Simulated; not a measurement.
Two structures, one formula

Two relaxed structures of CH₄BOS (charge +1), singlet (PBE0-D4/def2-TZVP; forces vanish, vibrations not checked).

A:

```
atom    x (Å)    y (Å)    z (Å)
  C1   0.1332   0.0472   0.7849
  O2  -0.5509   1.3368   0.6393
  B3   0.1679  -0.8909  -0.2593
  S4   0.1247  -2.1168  -1.4426
  H5  -1.5192   1.3062   0.5644
  H6  -0.1465   1.9788   0.0326
  H7   0.5659  -0.0203   1.7713
  H8   1.2676  -1.7500  -2.0650
```

B:

```xyz
8
angstrom
C -0.9132 0.7436 -0.0502
O -1.9367 0.4013 0.3562
B 1.8054 -0.6667 0.0009
S 0.2311 -0.6020 -0.9594
H 2.2973 0.3894 0.2161
H -0.3996 1.7132 -0.0802
H 2.2149 -1.7436 0.2672
H -0.4220 -1.7257 -0.5898
```

Program: an electronic-structure code. Basis: def2-TZVPP. Cores are frozen in the correlated methods. B3LYP uses VWN-RPA correlation.

Which structure is lower at CCSD(T), and by how much? (Judge from chemistry; the value comes from the calculation.)

By the calculation: B, by 0.311 eV (electronic energy, against the other). By their contacts, A is CH₄BOS ([OH2][CH][B][SH]), total charge +1 and B is CH₄BOS ([BH2][SH][CH][O]), total charge +1.

All methods give the same order:

```json
{"method": "PBE-D4", "E(B) − E(A) (eV)": "-0.383"}
{"method": "r2SCAN-D4", "E(B) − E(A) (eV)": "-0.406"}
{"method": "PBE0-D4", "E(B) − E(A) (eV)": "-0.254"}
{"method": "B3LYP-D4", "E(B) − E(A) (eV)": "-0.363"}
{"method": "wB97M-V", "E(B) − E(A) (eV)": "-0.203"}
{"method": "HF", "E(B) − E(A) (eV)": "-0.400"}
{"method": "MP2", "E(B) − E(A) (eV)": "-0.360"}
{"method": "CCSD", "E(B) − E(A) (eV)": "-0.266"}
{"method": "CCSD(T)", "E(B) − E(A) (eV)": "-0.311"}
```

No T1 diagnostic of these runs exceeds 0.019.

Labels in which every atom is bracketed show which atoms are joined, not bond orders.

For scale, one of the runs: CCSD(T)/def2-TZVPP, 191 basis functions, launched by `dft run in.yaml --threads 2 --pin off --events-out ev --progress --plain --max-ram 4352MiB`. The run took 66 s on 2 CPU threads of an Arm Neoverse V1 (shared host), with 2.1 GiB of host memory at its peak.
